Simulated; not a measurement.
A set of 12 reactions (ligand exchange), with CCSD(T)/CBS values in kJ/mol:

```csv
reaction,ΔE
`C[O][In]([CH3])[SH]` + CH₃OH → `C[O][In]([SH])[O]C` + CH₄,-34.3
`C=C[CH2][GaH2]` + `C[SeH]` → `C[Se][GaH2]` + `C=CC`,-116.3
`C=C[Si](C)(O)F` + HCl → `C[Si](O)(F)Cl` + `C=C`,-104.3
`CB[Si]1(N)C=N1` + `O=CO` → `CBOC=O` + `N[SiH]1C=N1`,-119.9
`N[SiH](Cl)N[SiH3]` + `BNCC` → `BN([SiH3])CC` + `N[SiH](N)Cl`,18.9
`CS[SiH](F)S` + H–F → `F[SiH](F)S` + CH₃SH,-79.8
`C=C[Si](N)(Cl)O[SiH3]` + CH₃OH → `C=C[Si](N)(Cl)OC` + `O[SiH3]`,18.9
`C[SiH2]CSS` + `N[SiH](O)O` → `C[SiH2]N[SiH](O)O` + `CSS`,-61.4
`BC[SiH](F)Cl` + `C[SeH]` → `C[Se][SiH](F)Cl` + `BC`,-40.4
`[AlH2][SiH2]S` + `C[SiH2]N` → `C[SiH2][NH][AlH2]` + `[SiH3]S`,-108.4
`C=C[Si](N)(O)Cl` + HBr → `N[Si](O)(Cl)Br` + `C=C`,-89.8
`BC[SiH2]S[SiH3]` + HCl → `BC[SiH2]Cl` + `[SiH3]S`,-30.1
```

Gas-phase electronic energies from the program, PBE0-D4/def2-TZVP geometries. CCSD(T)/CBS adds triple-zeta CCSD(T) − MP2 to the extrapolated MP2 energy (def2 sets, frozen cores). This one scheme is used for every species. Functionals use def2-TZVPP. B3LYP here is the variant with VWN-RPA as its local correlation; programs differ in this. Elements past krypton have def2 core potentials. For Br, Ga, In, Se outer-core shells are correlated without core-valence functions, which leaves a few kJ/mol of doubt a bond. Scalar relativity is left out up to krypton. One conformer a species, not always the lowest.

**Question.** Give the mean, mean absolute and largest difference (level minus CCSD(T)/CBS, kJ/mol) for: r2SCAN-D4, PBE0-D4, B3LYP-D4, ωB97M-V, B2PLYP, PBE, PBE0, B3LYP, HF/def2-TZVPP, CCSD(T)/def2-TZVPP, MP2/def2-QZVPP, SCS-MP2/def2-QZVPP, MP2/CBS(def2), CCSD/CBS(def2). (Best estimate.)

**Answer.** The program gave:
```
             level   mean  mean absolute  largest
         r2SCAN-D4    0.8            2.7     14.7
           PBE0-D4    4.8            5.1     16.3
          B3LYP-D4   -0.4            2.7     -9.0
           ωB97M-V   -0.6            2.5     -5.3
            B2PLYP   -3.5            4.4    -12.5
               PBE    4.5            6.0     27.3
              PBE0    2.6            4.7     15.7
             B3LYP   -4.1            6.1    -19.9
     HF/def2-TZVPP  -12.9           15.6    -33.8
CCSD(T)/def2-TZVPP    0.9            2.5      6.5
    MP2/def2-QZVPP   -0.9            3.1     -9.8
SCS-MP2/def2-QZVPP   -3.3            3.4     -9.9
     MP2/CBS(def2)   -1.1            3.8     -8.3
    CCSD/CBS(def2)   -1.8            2.6     -5.6
```

The largest T1 diagnostic in the set is 0.018, for `CB[Si]1(N)C=N1` (customary mark 0.02).

CCSD(T)/CBS is a level of theory with its own doubt, and the functionals carry their triple-zeta basis error, so these figures describe this set and don't rank the functionals.

Wall times of runs on species here (2 to 15 atoms): PBE0-D4/def2-TZVPP single point (43 runs), 0.15 to 13 s each on 2 to 4 threads, plus one NVIDIA H100 GPU for 7 of the runs; CCSD(T)/def2-QZVPP single point (10 runs), 0.75 s to 8 min each on 2 to 4 threads, plus one NVIDIA H100 GPU for 3 of the runs; MP2/def2-QZVPP single point (33 runs), 3 to 62 s each on 2 to 4 threads, plus one NVIDIA H100 GPU for 8 of the runs; PBE0-D4/def2-TZVP vibrational analysis (33 runs), 1.2 s to 7.2 min each on 2 to 4 threads, plus one NVIDIA H100 GPU for 3 of the runs. They ran on various AMD EPYC, Arm Neoverse and Intel Xeon processors (where recorded). Some hosts and some GPUs were shared with other jobs. The program was a development build.
